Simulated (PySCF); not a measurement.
## What settings do to a single point of [La(MeCN)]3+

The sound run of [La(MeCN)]3+ (singlet) uses PySCF 2.14.0, RKS TPSS, La lcecp-1-SVP with ECP46, N def2-SVP, C def2-SVP, H def2-SVP; non-relativistic Hamiltonian with scalar-relativistic core potentials where named; density fitting; no spin-orbit coupling, grid (50, 194), threshold 1e-8 Eh and 55 cycles, at the relaxed geometry:

```xyz
7

La    0.0000    0.0000   -0.6237
N     0.0000    0.0000    1.6661
C     0.0000    0.0000    2.8626
C    -0.0001    0.0000    4.2764
H    -1.0516    0.0000    4.6571
H     0.5257   -0.9107    4.6571
H     0.5257    0.9107    4.6571
```

There La1 has a Mulliken charge of 2.40 e and the dipole about the centre of mass is 4.21 D. Each run below changes one thing and starts from free metal ions and neutral atoms unless it says otherwise; with 55 cycles, smearing, a level shift and second-order steps follow where DIIS fails, and their cycles count. Energy shifts count from the sound run. On f atoms grids over 110 angular points are at least (60, 302).

```csv
change,outcome,cycles,energy shift (eV),largest force component (eV/Å),charge on La1 (e),dipole about the centre of mass (D)
cycle limit 8,not converged,8,–,–,–,–
```

One further run converged with energy shift (eV) -5.32, largest force component (eV/Å) 38.92, charge on La1 (e) 0.90, dipole about the centre of mass (D) 28.73. Which change was it?
A. grid (10, 14)
B. all coordinates × 1.05
C. threshold 1e-06

A.

And the other changes listed?


| change | outcome | cycles | energy shift (eV) | largest force component (eV/Å) | charge on La1 (e) | dipole about the centre of mass (D) |
| --- | --- | --- | --- | --- | --- | --- |
| all coordinates × 1.05 | converged | 12 | 0.47 | 3.86 | 2.42 | 4.25 |
| threshold 1e-06 | converged | 11 | 0.0000 | 0.00 | 2.40 | 4.21 |

Unsound on purpose, so not properties of the compound: grid (10, 14).

Forces carry noise of the integration grid, about 0.01 to 0.03 eV/Å.

No frequency check is given that shows the relaxed geometry to be a minimum.

Time and hardware: 6 timed runs behind this (inputs of 7 atoms; 1 unconverged or failed) lasted 2.6 to 28 s of wall time each (median 14 s), on 2 threads of Arm Neoverse V1. The hosts were shared with other jobs.
